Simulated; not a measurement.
The numbers below are computed, except where a source is named.
Exchange energies: the exact (Fock) value of the Kohn-Sham orbitals and density-functional approximations, in hartree. Species: Cs [Xe] 6s1; Be [He] 2s2; Tc [Kr] 4d5 5s2; Ag [Kr] 4d10 5s1; Cs51+ [He] 2s2. Level of theory: non-relativistic Kohn-Sham, LDA (Slater exchange, Perdew-Wang correlation), spin-polarised, spherical densities, point nucleus (a radial shooting solver on a logarithmic mesh with Libxc functionals). Every spin shell is full or empty, so the densities are truly spherical. Functionals are evaluated on that one density, not self-consistently.

functional,Cs,Be,Tc,Ag,Cs51+
exact,-183.954,-2.63650,-124.211,-143.783,-44.4256
LDA,-175.35,-2.2903,-117.84,-136.72,-38.931
B88,-183.99,-2.6324,-124.30,-143.90,-44.391
PBE,-183.17,-2.6111,-123.73,-143.25,-44.032
PW86,-183.52,-2.6566,-124.14,-143.63,-44.765
B86b,-183.93,-2.6341,-124.28,-143.87,-44.411
EV93,-183.26,-2.7650,-124.02,-143.48,-46.345
revTPSS,-182.23,-2.6446,-123.15,-142.55,-44.580
SCAN,-184.21,-2.6318,-124.49,-144.10,-44.216
r2SCAN,-183.70,-2.6304,-124.14,-143.71,-44.171
Tao-Mo,-182.43,-2.6538,-123.31,-142.72,-44.750
MVS,-184.04,-2.6277,-124.28,-143.92,-44.062

Timing: 5 timed runs behind this needed 0.07 to 0.26 s of wall time each (median 0.22 s), on one thread (processor not recorded).
